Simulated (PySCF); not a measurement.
PySCF input:

```python
from pyscf import gto, scf, dft

mol = gto.M(
    atom='''
    F    -0.00000000   -0.00000000   -1.72816969
    F     0.00000000    0.00000000    0.00000000
    F     0.00000000    0.00000000    1.72816969
    ''',
    basis='def2-tzvpd',
    charge=-1,
    spin=0,
    verbose=4,
)

mf = dft.RKS(mol, xc='m06l').density_fit(auxbasis='def2-universal-jkfit')
mf.grids.level = 4
mf.conv_tol = 1e-9
mf.max_cycle = 100
mf.max_memory = 1500
mf.kernel()
if not mf.converged:
    mf = mf.newton()
    mf.kernel(mf.make_rdm1())
mf.analyze()
```

### Question
Which total energy does the run end on?

### Answer
-299.49946 Eh (M06-L/def2-TZVPD).

It need not be the lowest isomer of its formula.
